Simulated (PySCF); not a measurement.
HS2, SMILES [S]S (connectivity only; charge and spin as stated), charge -1, multiplicity 1. Heavy atoms are numbered as in [S:1][SH:2]. Hydrogens are named by the atom that carries them.

Geometry: B3LYP-D3(BJ)/def2-TZVPD. The spin state was assumed, not searched. The isomer is the one that the SMILES or the coordinates give; other isomers of the formula were not compared.

Level of theory: ωB97X/def2-TZVPD in PySCF.

Atomic charges (e), one atom of each kind:

```json
[
 {"atom": "S1", "IAO": "-0.81", "meta-Löwdin": "-0.79"},
 {"atom": "S2 (SH)", "IAO": "-0.23", "meta-Löwdin": "-0.25"},
 {"atom": "H on S2", "IAO": "0.04", "meta-Löwdin": "0.04"}
]
```
